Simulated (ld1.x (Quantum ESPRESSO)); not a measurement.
## An odd input for ld1.x (Quantum ESPRESSO) 7.5 (Rb)

Command:

```bash
ld1.x < Rb.in > Rb.out
```

Input:

```
&input
   title='Rb', zed=37., rel=1, dft='PBESOL', iswitch=3,
   config='[Ar] 4d0 5s0 5p1',
   nld=3, rlderiv=4.55, eminld=-4.0, emaxld=5.0, deld=0.02
 /
 &inputp
   pseudotype=2, tm=.false., rho0=0.01, lloc=2,
   nlcc=.true., new_core_ps=.true.,
   file_pseudopw='Rb.UPF', file_wfcaegen='ae.wfc', file_wfcncgen='nc.wfc', file_beta='beta', file_chi='chi'
 /
3
4S  1  0   2.00   0.00  1.90  1.90  0.0
4P  2  1   6.00   0.00  1.90  1.90  0.0
4D  3  2   0.00   0.00  4.20  4.20  0.0
 &test
   configts(1)='4s2 4p6 4d0 5s0 5p1'
 /
```

This is an input that runs to its end, with one change: core typed as [Ar] in place of [Kr]. The unchanged file is no sound one. Note: ghost state, extra bound levels that the all-electron valence spectrum of the same l lacks: s at -12.5 eV. A true bound ghost makes a file unfit for plane-wave use. ld1.x takes every shell without a wave as core, so the model core holds the 5p electrons as well and exchange and correlation see them twice. This cancels in the reference configuration, but the file is broken for other ones, and its errors say nothing about a proper core correction.

Task: How does the run end?

Result: The program refuses the input: "ld1_setup: all electron wfc corresponding to pseudo-state 4S not found".

```
Program LD1 v.7.5

 %%%%%%%%%%%%%%%%%%%%%%%%%%%%%%%%%%%%%%%%%%%%%%%%%%%%%%%%%%%%%%%%%%%%%%%%%%%%%%
     Error in routine ld1_setup (1):
     all electron wfc corresponding to pseudo-state 4S not found
 %%%%%%%%%%%%%%%%%%%%%%%%%%%%%%%%%%%%%%%%%%%%%%%%%%%%%%%%%%%%%%%%%%%%%%%%%%%%%%

     stopping ...
```
